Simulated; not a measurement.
Relaxation path of HfCl2(OH) (multiplicity 2). Calculation: PBE0/def2-TZVP with def2 ECPs, unrestricted.

SMILES: [OH][Hf]([Cl])[Cl]
```xyz
5

Hf    -0.1100     0.3715    -0.2782
Cl    -1.6875    -1.2383    -0.1949
Cl    -0.3963     2.1402    -1.5808
O      1.1820    -0.2238     0.8142
H      1.0119    -1.0497     1.2396
```
Charge 0, spin multiplicity 2.

Energy above the end point at the optimiser's evaluations (trial steps that it rejected included):

(evaluation, kcal/mol): (1, 21.39); (2, 4.67); (3, 2.95); (4, 2.21); (5, 0.78); (6, 0.60); (7, 0.48); (8, 0.09); (9, 0.00); (10, 0.00); (11, 0.00); (12, 0.00)

Distances along the way (Å):

| evaluation | Hf1–H5 |
|---|---|
| 1 | 2.36 |
| 3 | 2.58 |
| 5 | 2.74 |
| 7 | 2.79 |
| 9 | 2.84 |
| 12 | 2.84 |

Outcome: no bond is made or broken (the Hf–O–H unit opens from bent to linear, which moves H5 away from Hf1), and the centre is trigonal planar; minimum (C2v). Spin–orbit coupling is left out, which matters for heavy atoms. No other multiplicity that converged ends lower. <S²> = 0.75.
